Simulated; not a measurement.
Valence configurations of neutral livermorium (all share [Rn]). Calculated with a radial shooting solver on a logarithmic mesh with Libxc functionals: scalar-relativistic Kohn-Sham, SCAN, spin-polarised, spherical densities, finite nucleus; open shells are filled with parallel spins first (spin-orbit coupling, left out, can overturn this in heavy ions); meta-GGA in the generalised Kohn-Sham scheme; Fermi nuclear charge, rms radius 6.12 fm (estimated from 0.836 A^(1/3) + 0.57 fm). Energies are relative to 5f14 6d10 7s2 7p4; eigenvalues in eV for spin up.

valence                E (eV)  moment (Bohr magnetons)    e(5f)    e(6d)   e(7p)    e(7s)
5f14 6d10 7s2 7p4       0.000                        2  -126.37  -26.558  -6.066  -21.814
5f14 6d10 7s1 7p5      16.915                        2  -128.72  -28.637  -6.793  -23.459
5f13 6d10 7s2 7p5      126.89                        2  -139.29  -31.589  -6.858  -24.308
5f14 6d10 7p6          34.941                        0  -130.95  -30.861  -6.865        -
5f14 6d9 7s2 7p5       22.660                        2  -131.34  -30.432  -6.827  -24.012
5f14 6d9 7s1 7p6       40.998                        2  -133.58  -32.384  -7.466  -25.528
5f13.5 6d10 7s2 7p4.5  62.102                        2  -132.80  -29.049  -6.449  -23.051
5f14 6d8 7s2 7p6       47.669                        2  -136.18  -34.097  -7.446  -26.001
5f14 6d9.5 7s2 7p4.5   11.072                        2  -128.85  -28.501  -6.427  -22.900
5f13.5 6d10 7s1 7p5.5  79.783                        2  -135.09  -31.060  -7.126  -24.618

A standard periodic table (an extrapolation for this element) lists [Rn] 5f14 6d10 7s2 7p4 as the ground configuration; this level of theory agrees among the configurations tried. The energies are those of spherical high-spin densities, not of single terms.

Timing: 10 timed runs behind this needed 0.55 to 0.97 s of wall time each (median 0.82 s), on one thread (processor not recorded).
